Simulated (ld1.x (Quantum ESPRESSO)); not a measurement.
## PBE PAW dataset for Sc (Z = 21), scalar-relativistic all-electron reference.

- Element: scandium (Sc)
- Generator: ld1.x (Quantum ESPRESSO) 7.5
- Type: PAW
- Functional: PBE
- Relativity: scalar-relativistic
- Frozen core: [Ne]
- Valence charge: 11
- Reference configuration: 3s2 3p6 3d1 4s2 4p0
- Partial waves: 3s (bound): rcut 1.40, rcutus 1.80 bohr; 4s (bound): rcut 1.40, rcutus 1.80 bohr; 3p (bound): rcut 1.65, rcutus 2.10 bohr; 4p (bound, empty): rcut 1.65, rcutus 2.10 bohr; 3d (bound): rcut 2.15, rcutus 2.80 bohr; 3d channel at 3.85 Ry: rcut 2.15, rcutus 2.80 bohr
- Local potential: all-electron potential smoothed inside 1.60 bohr (lloc = -1)
- Core correction: Bessel-smoothed model core inside 1.30 bohr
- Augmentation charge: PSQ, inside the norm-conserving radii

All-electron outer shells of the reference configuration (PBE, scalar-relativistic, ld1.x):

```csv
shell,level (eV),outermost node (bohr),outermost maximum (bohr)
2s,-474.33,0.10,0.28
2p,-388.26,–,0.23
3s,-55.04,0.42,0.92
3p,-33.63,0.39,0.97
4s,-4.18,1.33,3.14
3d,-3.23,–,1.10
4p,-1.47,1.49,4.03
```

(1) Is the overlap operator S = 1 + Σ q|β⟩⟨β| positive definite (Bessel basis up to 400 Ry)?

(2) Tests: 3s2 3p6 3d1 4s1 4p0; 3s2 3p6 3d1 4s0 4p0; 3s2 3p6 3d0 4s0 4p0; 3s2 3p6 3d1 4s1 4p1; 3s2 3p6 3d1.5 4s1.5 4p0; 3s2 3p6 3d2 4s0 4p0; 3s1 3p6 3d1 4s2 4p0. Which has the largest error in its energy relative to the reference configuration, and how large is it?

Results:

(1) No: its lowest eigenvalue is -95.188, in the p channel, so the generalised eigenproblem breaks down once the basis is large enough.

(2) 3s1 3p6 3d1 4s2 4p0, with -380 meV (all-electron minus pseudo) on +61.97 eV.

The ghost test of this file was not conclusive. Its overlap operator is not positive definite in a basis up to 400 Ry (lowest eigenvalue p -95.19), so the file is unfit for use: the generalised eigenproblem breaks down once the basis is large enough, and its test numbers describe a broken file.

Run time: the run behind this took 1.9 s on one thread (processor not recorded).
